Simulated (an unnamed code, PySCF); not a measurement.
Energy difference R1 → P1, each structure at its B3LYP-D3(BJ)/def2-TZVP stationary point, reached from a drawn start; harmonic modes at that level show minima.
R1, BGeH7O2 (SMILES B[O][GeH3].O) (charge 0, multiplicity 1):
```xyz
11

O      0.1830    -0.9885     0.4423
Ge    -1.5651    -0.7164     0.7804
H     -1.9986    -1.8704     1.6967
H     -2.2884    -0.7829    -0.5720
H     -1.7323     0.6524     1.4582
B      1.1502    -0.0499     0.5357
H      0.9511     1.0037     1.0769
H      2.2577    -0.3595     0.1940
O      0.6836     1.0410    -1.6673
H      1.0191     0.3261    -2.2201
H      1.3397     1.7446    -1.7251
```
P1, BGeH7O2 (SMILES BO.[OH][GeH3]) (charge 0, multiplicity 1):
```xyz
11

B     -1.93216    -1.00921     1.41058
H     -2.61334    -1.86709     1.88895
H     -2.41768    -0.01894     0.93045
O     -0.60151    -1.18062     1.42152
H     -0.10804    -0.44115     1.01232
Ge     1.55342     0.55572    -1.43504
H      2.51484     1.72454    -1.70696
H      0.52507     0.41542    -2.56984
H      2.28713    -0.75316    -1.14241
O      0.67299     0.89383     0.11149
H      0.11947     1.68067     0.07904
```

P less R. No zero-point or thermal terms; no spin–orbit coupling. One arrangement of each flexible species, with no search for the lowest. No counterpoise correction.

Programs: the unnamed code with Gaussian orbitals; PySCF for the D3/D4 terms. All values are computed, each at the level named.

**Question.** One of these levels gives -128.6 meV for the reaction energy. Name it.
A. revPBE/def2-TZVPPD
B. HF/aug-cc-pVTZ
C. PBE-D3(BJ)/def2-TZVPPD

**Answer.** B, HF/aug-cc-pVTZ. The others give -147.6 (PBE-D3(BJ)/def2-TZVPPD), -182.3 (revPBE/def2-TZVPPD)
